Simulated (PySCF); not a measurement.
Here is a job for PySCF.
```python
from pyscf import gto, scf, mp

mol = gto.M(
    atom='''
O     1.63806956   -0.17665341    0.19951219
Si    0.09099432   -0.00981305    0.01108285
F    -0.34921159    1.48117889   -0.30939957
F    -0.74988398   -0.42632996    1.29131116
F    -0.49851299   -0.88255894   -1.17649576
''',
    basis='pc-1',
    spin=1,
    verbose=4,
)

mf = scf.UHF(mol)
mf.kernel()

pt = mp.MP2(mf, frozen=9)
pt.kernel()
print('E(MP2) = %.10f' % pt.e_tot)
mf.analyze()
```

Task: What is the computed total energy (PySCF with MP2/pc-1)?

Result: -662.9505 Eh

Task: What nuclear repulsion energy does MP2/pc-1 give?

Result: 258.1504 Eh

Task: What is the computed SCF-reference HOMO energy (MP2/pc-1)?

Result: -16.31 eV

These values belong to the state on which the SCF converged, which isn't shown to be the lowest.
